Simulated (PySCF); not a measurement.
**Removing the step error of a finite difference**

System: CH₈AlNO₂, singlet, at a GFN2-xTB geometry (such geometries of metal compounds can be far from the true shape). Level: PBE/6-31G, polarisability in PySCF. Sums are taken with unrounded values, so a last digit can differ.

Second differences of the energy in a field along z gave a polarisability along z of 41.734 bohr³ at step 0.005 and 42.177 bohr³ at step 0.02 (atomic units).

### Question
Extrapolate to zero step.

### Answer
The leading error of a symmetric difference goes as h², so A(h) = A0 + c h². Then c = (42.177 - (41.734))/(0.02² - 0.005²) = 1180 (atomic units) and A0 = 41.734 - c × 0.005² = 41.705 bohr³. The analytic value from the same program and level is 41.707 bohr³: the smaller step missed it by 0.027, the extrapolation by -0.002.
